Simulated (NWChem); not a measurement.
# InH$_{4}$OF; SMILES of its parts O.[F][InH2]

```xyz
7

In     0.2126     0.4614    -0.0219
H      0.5352     1.0423    -1.6116
H      0.5604     0.8590     1.6254
F     -1.4862    -0.7305    -0.0588
O      0.7223    -1.8561    -0.1251
H     -0.2961    -1.8316    -0.1161
H      0.9678    -2.2240     0.7456
```
Atoms are numbered in this order, from 1.

Level: PBE-D3(BJ)/def2-SVP with def2 effective core potentials on In (NWChem), optimised geometry, unscaled harmonic frequencies. def2 effective core potentials on In; no spin-orbit coupling.

```csv
frequency (cm⁻¹),IR intensity (km/mol)
251,44.6
259,3.3
280,17.7
395,37.7
439,83.3
502,89.7
556,99.8
570,130.5
578,59.7
1007,245.4
1584,42.8
1761,63.5
1794,209.0
3004,364.7
3725,72.0
```

| Quantity | Value |
|---|---|
| zero-point energy | 23.9 kcal/mol |
| thermal correction to the enthalpy at 298.15 K (with zero-point energy) | 28.0 kcal/mol |
| heat capacity Cv | 19.1 cal/(mol K) |
| entropy at 298.15 K and 1 atm (symmetry number 1) | 75.3 cal/(mol K) |

Rigid rotor and harmonic oscillator.
